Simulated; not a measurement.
All-electron atom: Ba V in [Kr] 4d9.5 5s2 5p4 6s0.5 (fractional occupations, a model configuration).

Calculated with a radial shooting solver on a logarithmic mesh with Libxc functionals: Dirac Kohn-Sham, exchange-only PBE, spin-unpolarised, spherical densities, point nucleus; open shells are shared between the two j in proportion to 2j + 1.

Energy parts (eV):
| part | energy |
|---|---|
| total | -221252.72 |
| kinetic | 236296.85 |
| electron-nucleus | -535849.65 |
| Hartree | 83569.55 |
| exchange | -5269.47 |

Orbitals (lengths in bohr, moments of r in powers of bohr):
| orbital | occ. | eigenvalue (eV) | <r^2> |
|---|---|---|---|
| 1s1/2 | 2 | -37279.54 | 0.0008883 |
| 2s1/2 | 2 | -5930.658 | 0.01415 |
| 2p1/2 | 2 | -5589.247 | 0.01041 |
| 2p3/2 | 4 | -5207.442 | 0.01168 |
| 3s1/2 | 2 | -1288.945 | 0.09729 |
| 3p1/2 | 2 | -1145.734 | 0.09209 |
| 3p3/2 | 4 | -1071.905 | 0.09982 |
| 3d3/2 | 4 | -820.7922 | 0.08254 |
| 3d5/2 | 6 | -805.0469 | 0.08475 |
| 4s1/2 | 2 | -289.1843 | 0.5091 |
| 4p1/2 | 2 | -236.9834 | 0.5474 |
| 4p3/2 | 4 | -221.4200 | 0.5900 |
| 4d3/2 | 3.8 | -135.9827 | 0.7151 |
| 4d5/2 | 5.7 | -133.3027 | 0.7322 |
| 5s1/2 | 2 | -72.4703 | 2.690 |
| 5p1/2 | 1.33333 | -57.5594 | 3.264 |
| 5p3/2 | 2.66667 | -54.9297 | 3.503 |
| 5d3/2 | 0 | -33.8783 | 5.755 |
| 5d5/2 | 0 | -33.5425 | 5.867 |
| 6s1/2 | 0.5 | -28.5956 | 11.78 |
| 6p1/2 | 0 | -24.0470 | 14.63 |
| 6p3/2 | 0 | -23.3884 | 15.41 |
| 7s1/2 | 0 | -15.2859 | 35.03 |

The highest occupied level is 6s1/2 at -28.596 eV. The configuration is held as typed, so some empty levels lie below it. The density falls to 0.001 e/bohr^3 at r = 3.88 bohr. Summed over all electrons, <r^2> = 38.04 bohr^2, which gives a Langevin (diamagnetic) susceptibility term of -30.1 x 10^-6 cm^3/mol.

Timing: the calculation behind this needed 0.14 s of wall time on one thread (processor not recorded).
